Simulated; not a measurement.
B4+, configuration 1s0.5 2p0.5 (fractional occupations, a model configuration). Method: scalar-relativistic Kohn-Sham, LDA (Slater exchange, Perdew-Wang correlation), spin-polarised, spherical densities, finite nucleus; open shells are filled with parallel spins first; Fermi nuclear charge, rms radius 2.406 fm; computed with a radial shooting solver on a logarithmic mesh with Libxc functionals.

Normalised radial functions P(r) = r R(r), r in bohr:

r         1s up    2s up   2p up
0.02368  0.4753   0.1597  0.0057
0.02939  0.5731   0.1924  0.0086
0.03648  0.6863   0.2300  0.0130
0.04527  0.8149   0.2724  0.0196
0.05618  0.9573   0.3188  0.0293
0.06973  1.1097   0.3672  0.0437
0.08654  1.2654   0.4145  0.0644
0.1066   1.4084   0.4542  0.0929
0.1322   1.5356   0.4820  0.1341
0.1641   1.6226   0.4861  0.1907
0.2037   1.6494   0.4544  0.2660
0.2528   1.5978   0.3739  0.3624
0.3138   1.4585   0.2337  0.4798
0.3894   1.2368   0.0307  0.6131
0.4794   0.9687  -0.2149  0.7455
0.595    0.6738  -0.4938  0.8674
0.7385   0.4086  -0.7491  0.9462
0.9166   0.2092  -0.9201  0.9527
1.138    0.0868  -0.9547  0.8680
1.412    0.0277  -0.8379  0.6977
1.752    0.0064  -0.6114  0.4797
2.157    0.0011  -0.3687  0.2786
2.677    0.0001  -0.1700  0.1255
3.323    0.0000  -0.0578  0.0423
4.124    0.0000  -0.0136  0.0099
5.119    0.0000  -0.0020  0.0015
6.353    0.0000  -0.0002  0.0001
7.884    0.0000  0.0000  0.0000

1s up: eigenvalue -323.05 eV, 0 radial nodes, <r> = 0.299 bohr, 90 % of the charge inside 0.530 bohr. 2s up (empty): eigenvalue -72.342 eV, 1 radial node at r = 0.401 bohr, <r> = 1.24 bohr, 90 % of the charge inside 1.88 bohr. 2p up: eigenvalue -70.436 eV, 0 radial nodes, <r> = 1.05 bohr, 90 % of the charge inside 1.68 bohr.

Run time: the calculation behind this needed 0.04 s of wall time on one thread (processor not recorded).
